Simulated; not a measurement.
Someone proposes this structure and relaxes it. C3H5Ga (intended: SMILES C#C[CH2][GaH2]), every atom displaced at random, sigma 0.10 A; pre-relaxed with PBE/def2-TZVP. The geometry shown is the pre-relaxed one.

```xyz
9

C     -0.6175     0.1672    -0.6750
C     -0.4676    -0.7012     0.2959
C     -0.2653    -1.5406     1.2824
Ga     0.7264     1.5740    -0.9329
H     -1.4928     0.0955    -1.3301
H     -0.6599    -1.3456     2.2817
H      0.2935    -2.4667     1.1325
H      0.5288     2.6107    -2.1059
H      1.9544     1.6068     0.0513
```
Charge 0, spin multiplicity 1.

Level of theory: frozen-core MP2/def2-TZVP, restricted as run.

After 11 energy evaluations the energy has fallen by 0.33 kcal/mol and it keeps the bonding that the shown geometry already has, which is not the intended one. The end point (Cs): minimum.

Final geometry:
```xyz
9

C     -0.6326     0.1707    -0.6909
C     -0.4701    -0.6913     0.2845
C     -0.2498    -1.5208     1.2760
Ga     0.7153     1.5550    -0.9235
H     -1.5089     0.0795    -1.3282
H     -0.6373    -1.3152     2.2662
H      0.3127    -2.4332     1.1198
H      0.5560     2.5967    -2.0702
H      1.9148     1.5587     0.0661
```

Another start of this set ends 13.8 kcal/mol lower at this level (bonds 1 C–C, 2 C–Ga, 4 C–H, 1 Ga–H; C1). Bonds are judged by distance (1.2 times the sum of covalent radii, 1.32 for bridging hydrogen, 1.5 where pieces are held stiffly; atoms across a flat four-ring of two O, N, S or halogen bridges, and doubly bridged s-block atoms, are not joined).
